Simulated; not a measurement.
The aim was a calculation of C4H7 (SMILES [CH-]1CCC1), charge -1, singlet, geometry from GFN2-xTB (a gas-phase anion, which may not be bound at this level) with CCSD/STO-3G.

Here is a job for the program.
Input:
```yaml
crystal:
  periodic: [false, false, false]
  atoms:
    - {symbol: C, position_ang: [0.00517132, 1.09925244, -0.34269289]}
    - {symbol: C, position_ang: [-0.00709196, -1.01871233, -0.00830742]}
    - {symbol: C, position_ang: [-1.07652487, 0.07011928, 0.08516265]}
    - {symbol: C, position_ang: [1.07848492, 0.05524076, 0.06995662]}
    - {symbol: H, position_ang: [0.01625217, 1.98354431, 0.36244730]}
    - {symbol: H, position_ang: [-0.01744288, -1.52642944, -0.97846478]}
    - {symbol: H, position_ang: [-0.00686701, -1.79084704, 0.77907723]}
    - {symbol: H, position_ang: [-1.49140270, 0.13217959, 1.11834808]}
    - {symbol: H, position_ang: [-1.94429847, -0.05926635, -0.58796451]}
    - {symbol: H, position_ang: [1.50871792, 0.11146630, 1.09717884]}
    - {symbol: H, position_ang: [1.93480455, -0.08604828, -0.61533597]}
basis:
  gaussian:
    orbitals: STO-3G
total_charge: -1
magnetization: {spin_polarized: false}
correlation: {method: ccsd}
accuracy: tight
```

Output, abridged:

```
Error: YAML parse error: error: line 21 column 1: unknown variant `tight`, expected one of low, medium, high
  --> <input>:21:1
   |
19 | magnetization: {spin_polarized: false}
20 | correlation: {method: ccsd}
21 | accuracy: tight
   | ^ unknown variant `tight`, expected one of low, medium, high
```

Question: Why isn't this the intended calculation, and what should change?

Answer: accuracy has a value that isn't offered. The program stops before any SCF cycle: `Error: YAML parse error: error: line 21 column 1: unknown variant 'tight', expected one of low, medium, high`. Mend: low, medium or high.
```diff
 correlation: {method: ccsd}
-accuracy: tight
```
The mended run converges to -153.66941 Eh.
